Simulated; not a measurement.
Reactions of C3H9AlS (`C[C](C)([AlH2])S`).

Program: an electronic-structure code. Geometries: PBE0-D4/def2-TZVP. ΔE: electronic, gas phase. CCSD(T)/CBS adds triple-zeta CCSD(T) − MP2 to the extrapolated MP2 energy (def2 sets, frozen cores). This one scheme is used for every species. Double bonds are as drawn, so ΔE can hold a change between cis and trans. Functionals use def2-TZVPP. Elements past krypton have def2 core potentials. For Se, Te outer-core shells are correlated without core-valence functions, which leaves a few kJ/mol of doubt a bond. Scalar relativity is left out up to krypton. One conformer a species, not always the lowest.

| reaction | CCSD(T)/CBS(def2) (kcal/mol) |
| --- | --- |
| `C[C](C)([AlH2])S` + `NCN` → `NC[NH][AlH2]` + `CC(C)S` | -28.7 |
| `C[C](C)([AlH2])S` + `CB[TeH]` → `CB[Te][AlH2]` + `CC(C)S` | -31.1 |
| `C[C](C)([AlH2])S` + `CCO` → `CC[O][AlH2]` + `CC(C)S` | -38.1 |
| `C[C](C)([AlH2])S` + `CC(=N)O` → `N=[C](O)[AlH2]` + `CC(C)(C)S` | -0.5 |
| `C[C](C)([AlH2])S` + `C/N=C\[Se]C` → `C/N=C\[Se][AlH2]` + `CC(C)(C)S` | ? |
| `C[C](C)([AlH2])S` + CH₄ → `CC(C)(C)S` + `[AlH3]` | 5.3 |
| `C[C](C)([AlH2])S` + `C#C[SiH2]CC` → `C#C[SiH2][AlH2]` + `CCC(C)(C)S` | ? |
| `C[C](C)([AlH2])S` + `N=C(N)O` → `N=C(O)[NH][AlH2]` + `CC(C)S` | ? |
| `C[C](C)([AlH2])S` + `BC1(C)CC1` → `B[C]1([AlH2])CC1` + `CC(C)(C)S` | -7.0 |
| `C[C](C)([AlH2])S` + `[SiH3]P` → `[AlH2][SiH2]P` + `CC(C)S` | -5.9 |

Fill in the missing values. (Best estimate.)

Computed: `C[C](C)([AlH2])S` + `C/N=C\[Se]C` → `C/N=C\[Se][AlH2]` + `CC(C)(C)S`: -34.8 kcal/mol; `C[C](C)([AlH2])S` + `C#C[SiH2]CC` → `C#C[SiH2][AlH2]` + `CCC(C)(C)S`: +1.3 kcal/mol; `C[C](C)([AlH2])S` + `N=C(N)O` → `N=C(O)[NH][AlH2]` + `CC(C)S`: -31.4 kcal/mol.

Largest T1 diagnostic: 0.015, for `N=[C](O)[AlH2]`.

Wall-clock times of runs on species here (4 to 18 atoms): PBE0-D4/def2-TZVPP single point (24 runs), 0.25 to 6.5 s each on 2 to 4 threads, plus one NVIDIA H100 GPU for one of the runs; PBE0-D4/def2-TZVP vibrational analysis (16 runs), 1.7 s to 5.1 min each on 2 to 4 threads. They ran on various AMD EPYC, Arm Neoverse and Intel Xeon processors (where recorded). Some hosts and some GPUs were shared with other jobs. The program was a development build.
